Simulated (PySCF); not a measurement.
H₂OSeZn, SMILES [OH][Zn][SeH]. Heavy atoms are numbered as in [Zn:1]([OH:2])[SeH:4]. Hydrogens are named by the atom that carries them.

Geometry optimised at B3LYP-D3(BJ)/def2-SVP. The geometry has at least one imaginary mode, so it is a saddle point at that level. Other conformers were not sampled.

Method: r2SCAN/def2-TZVPD in PySCF.

Mulliken values depend strongly on the basis, most of all with diffuse functions as here. ESP charges are fitted to the potential on shells at 1.4 to 2.0 van der Waals radii. Atomic charges (e), one atom of each kind:

| atom | Mulliken | IAO | ESP fit | meta-Löwdin |
|---|---|---|---|---|
| Zn1 | 0.24 | 1.28 | 0.61 | ? |
| O2 (OH) | -0.55 | -1.08 | -0.66 | ? |
| H on O2 | 0.30 | 0.36 | 0.30 | 0.33 |
| Se4 (SeH) | -0.15 | -0.63 | -0.31 | ? |
| H on Se4 | 0.16 | 0.07 | 0.07 | 0.08 |

**Question.** Fill in the missing entries. (The exact figures need the calculation; the answer reports its results.)

**Answer.** 
- Zn1, meta-Löwdin: 1.20
- O2 (OH), meta-Löwdin: -1.02
- Se4 (SeH), meta-Löwdin: -0.59
